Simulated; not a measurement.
Program: an electronic-structure code. Geometries: PBE0-D4/def2-TZVP. ΔE: electronic, gas phase. CCSD(T)/CBS is the MP2 limit (def2-TZVPP, def2-QZVPP) plus CCSD(T) − MP2 in def2-TZVPP, frozen cores. Functionals use def2-TZVPP. For Ge outer-core shells are correlated without core-valence functions, which leaves a few kJ/mol of doubt a bond. Scalar relativity is left out up to krypton. One conformer a species, not always the lowest.

Reaction (redistribution): `[F][Ge]([F])([F])[F]` + `[OH][Al-]1([F])[O]C(C(F)(F)F)=CC(C(F)(F)F)=[O+]1` → `[OH][Ge]([F])([F])[F]` + `FC(F)(F)C1=CC(C(F)(F)F)=[O+][Al-]([F])([F])[O]1`

Q: Is it downhill or uphill in electronic energy at CCSD(T)/CBS, and by how much? (Best estimate.)

A: The calculation gave: Downhill: ΔE = -0.37 eV.

Q: What do these levels give: B2PLYP, MP2/def2-SVP, CCSD(T)/def2-SVP, HF/def2-TZVPP, CCSD/def2-TZVPP, CCSD/CBS(def2)? (An estimate is asked.)

A: Computed: B2PLYP -0.33, MP2/def2-SVP -0.31, CCSD(T)/def2-SVP -0.31, HF/def2-TZVPP -0.33, CCSD/def2-TZVPP -0.34, CCSD/CBS(def2) -0.37 eV.

Largest T1 diagnostic among the species: 0.015.

Leaving LDA and LC-ωPBE aside and taking each functional with its dispersion term where it has one, the values, not all of them listed here, spread over 0.03 eV, from PBE-QIDH to B97M-V. At CCSD(T), def2-SVP lies +0.06 eV from the extrapolated value and def2-TZVPP +0.03 eV.

Wall times of runs on species here (5 to 18 atoms): LC-wPBE/def2-TZVPP single point (4 runs), 0.75 to 2.4 s each on 4 to 11 threads, plus one NVIDIA H100 GPU for 2 of the runs; CCSD(T)/def2-TZVPP single point (4 runs), 6 to 96 s each on 4 to 11 threads, plus one NVIDIA H100 GPU for 2 of the runs. They ran on various AMD EPYC, Arm Neoverse and Intel Xeon processors. The hosts were shared, and the program was a development build.
